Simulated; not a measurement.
Values are calculated unless marked as measured or tabulated.
Neutral arsenic, 33 electrons, occupied as [Ar] 3d10 4s2 4p(up 1.875, down 1.125) (fractional occupations, a model configuration). Level of theory: scalar-relativistic Kohn-Sham, LDA (Slater exchange, Perdew-Wang correlation), spin-polarised, spherical densities, finite nucleus; Fermi nuclear charge, rms radius 4.0968 fm (a radial shooting solver on a logarithmic mesh with Libxc functionals).

X-ray form factor f0, the Fourier transform of the density (f0(0) = 33):

sin(theta)/lambda (1/angstrom),f0 (electrons)
0.05,32.277
0.1,30.487
0.15,28.329
0.2,26.247
0.25,24.372
0.3,22.682
0.4,19.652
0.5,16.925
0.6,14.502
0.8,10.757
1,8.424
1.25,6.823
1.5,5.912
2,4.602

Timing: the run behind this took 0.18 s of wall time on one thread (processor not recorded).
